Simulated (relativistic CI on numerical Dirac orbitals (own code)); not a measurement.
# Rg IV: what numerical and physical settings do to a radial Dirac CI calculation

Reference input:

```
atom Rg  Z=111  charge=3  electrons=108
nucleus A=282  rms_radius_fm=6.0522
hamiltonian dirac-coulomb  breit=on  qed=on  c_scale=1
orbitals kli  potential=per-configuration
slater_scale 1
correlation none
mixing on
grid step=0.0125 r_max=80.9
scf mixing=0.4 start=green max_iterations=150 tolerance=2e-08 node_fill=0.05
configurations
  [Rn] 5f14 6d6 7s2
  [Rn] 5f14 6d7 7s
  [Rn] 5f14 6d8
end
```

Computed lowest total energy -46036.68049 Ha, first excitation 476.1 cm⁻¹, 39 SCF steps. Runs with settings changed; * marks those that are bad on purpose:

```
                                   Changed        Outcome  Lowest level    ΔE (Ha)  First excitation (cm⁻¹)  SCF steps                                                                                                                     Message
                       SCF tolerance 1e-10      converged     6d⁷7s ³P2  -7.49e-10                    476.1         48                                                                                                                            
start potential previous, Slater scale 1.2      converged     6d⁷7s ³P2    -0.0213                    373.3         31                                                                                                                            
                            Breit term off      converged     6d⁷7s ³P2      -76.9                    382.2         39                                                                                                                            
                        iteration limit 20      converged     6d⁷7s ³P2          0                    476.1         39                                                                                                                            
            end of the grid at 2.43 bohr *  not converged                                                           33  SCF of 1s2 2s2 2p6 3s2 3p6 3d10 4s2 4p6 4d10 4f14 5s2 5p6 5d10 5f14 6s2 6p6 6d6 7s2 stopped: an orbital could not be found
                       iteration limit 4 *  not converged                                                            4                        SCF of 1s2 2s2 2p6 3s2 3p6 3d10 4s2 4p6 4d10 4f14 5s2 5p6 5d10 5f14 6s2 6p6 6d6 7s2 did not converge
```

With so few configurations and no correlation the model can put configurations in the wrong order.
